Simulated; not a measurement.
Values are calculated unless marked as measured or tabulated.
Valence configurations of neutral protactinium (all share [Rn]). Level of theory: scalar-relativistic Kohn-Sham, PBE, spin-polarised, spherical densities, point nucleus; open shells are filled with parallel spins first (spin-orbit coupling, left out, can overturn this in heavy ions) (a radial shooting solver on a logarithmic mesh with Libxc functionals). Energies are relative to 5f2 6d1 7s2; eigenvalues in eV for spin up.

5f2 6d1 7s2: E (eV) 0.000; moment (Bohr magnetons) 3; e(5f) -2.793; e(6d) -2.683; e(7s) -4.386
5f1 6d2 7s2: E (eV) 1.033; moment (Bohr magnetons) 3; e(5f) -5.439; e(6d) -3.542; e(7s) -4.820
5f3 7s2: E (eV) 0.611; moment (Bohr magnetons) 3; e(5f) -0.599; e(7s) -3.936
5f1 6d1 7s2 7p1: E (eV) 3.562; moment (Bohr magnetons) 3; e(5f) -7.921; e(6d) -5.180; e(7p) -2.295; e(7s) -6.081
5f2 6d1 7s1 7p1: E (eV) 2.217; moment (Bohr magnetons) 5; e(5f) -4.014; e(6d) -3.820; e(7p) -2.041; e(7s) -5.423
5f1.5 6d1 7s2 7p0.5: E (eV) 1.265; moment (Bohr magnetons) 3; e(5f) -5.281; e(6d) -3.916; e(7p) -1.801; e(7s) -5.247
5f1.5 6d1.5 7s1 7p1: E (eV) 2.549; moment (Bohr magnetons) 5; e(5f) -5.296; e(6d) -4.247; e(7p) -2.091; e(7s) -5.642
5f3 6d1 7s1: E (eV) 1.847; moment (Bohr magnetons) 5; e(5f) -0.180; e(6d) -1.873; e(7s) -3.996
5f2 6d3: E (eV) 2.675; moment (Bohr magnetons) 5; e(5f) -1.214; e(6d) -1.960
5f1 6d3 7s1: E (eV) 1.149; moment (Bohr magnetons) 5; e(5f) -4.279; e(6d) -3.061; e(7s) -4.593

NIST lists [Rn] 5f2 6d1 7s2 as the ground configuration; this level of theory agrees among the configurations tried. The energies are those of spherical high-spin densities, not of single terms.

Run times: 10 timed runs behind this needed 0.47 to 0.73 s of wall time each (median 0.49 s), on one thread (processor not recorded).
